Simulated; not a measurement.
Reactions of C₃H₂F₄, SMILES `FCC(F)=C(F)F`.

Gas-phase electronic energies from the program, PBE0-D4/def2-TZVP geometries. CCSD(T)/CBS is the MP2 limit (def2-TZVPP, def2-QZVPP) plus CCSD(T) − MP2 in def2-TZVPP, frozen cores. This one scheme is used for every species. Double bonds are as drawn, so ΔE can hold a change between cis and trans. Triplets are unrestricted, without spin–orbit coupling. One conformer a species, not always the lowest.

Q: Order these by ΔE at CCSD(T)/CBS, lowest first. (Estimate.)
A. `FCC(F)=C(F)F` → `F/C=C/C(F)(F)F`
B. `FCC(F)=C(F)F` + H₂ → `CC(F)=C(F)F` + H–F
C. `FCC(F)=C(F)F` → `FC=C(F)F` + `[CH]F`
D. `FCC(F)=C(F)F` → `FC1(F)CC1(F)F`
E. `FCC(F)=C(F)F` → tetrafluoroethylene + `[CH2]` (triplet)
F. `FCC(F)=C(F)F` → `F/C=C(\F)C(F)F`
G. `FCC(F)=C(F)F` → `F[C@H]1[C@H](F)C1(F)F`
H. `FCC(F)=C(F)F` → `FC(F)=CC(F)F`

A: B (-1.27 eV), A (-1.03 eV), H (-0.65 eV), F (-0.24 eV), D (+0.18 eV), G (+0.58 eV), C (+3.93 eV), E (+4.72 eV).

Largest T1 diagnostic: 0.018, for `[CH]F`.

Wall times of runs on species here: PBE0-D4/def2-TZVP vibrational analysis (13 runs), 0.15 s to 2.6 min each. They ran on 2 to 4 threads of various AMD EPYC and Arm Neoverse processors (where recorded), plus one NVIDIA H100 GPU for one of the runs. Some shared hosts and GPUs; development build.
